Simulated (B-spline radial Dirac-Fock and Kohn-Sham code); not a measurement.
Relativistic shifts of the levels of Pa⁶⁸⁺

System: protactinium as Pa⁶⁸⁺ in the configuration [Ar] 3d5.

Both columns are ΔSCF binding energies of the configuration average from a radial finite-basis atomic code: non-relativistic Hartree-Fock with a point nucleus, and Dirac-Fock with a finite nucleus and the Coulomb interaction alone, averaged over the two j levels with weights 2j+1.

```
shell  Hartree-Fock (eV)  Dirac-Fock (eV)  shift (eV)  shift (%)
   1s           103812.4         118491.9   +14679.42     +14.14
   2s            22080.4          26245.5    +4165.10     +18.86
   2p            21527.2          23039.7    +1512.52      +7.03
   3s             8695.8           9918.8    +1223.02     +14.06
   3p             8446.0           8975.7     +529.70      +6.27
   3d             8060.3           8126.6      +66.26      +0.82
```

Relativity binds 1s, 2s, 2p, 3s, 3p, 3d more strongly, among those listed most of all 2s in relative terms.

Values without a named source are computed, but for edge energies of neutral atoms, which are taken from tables.
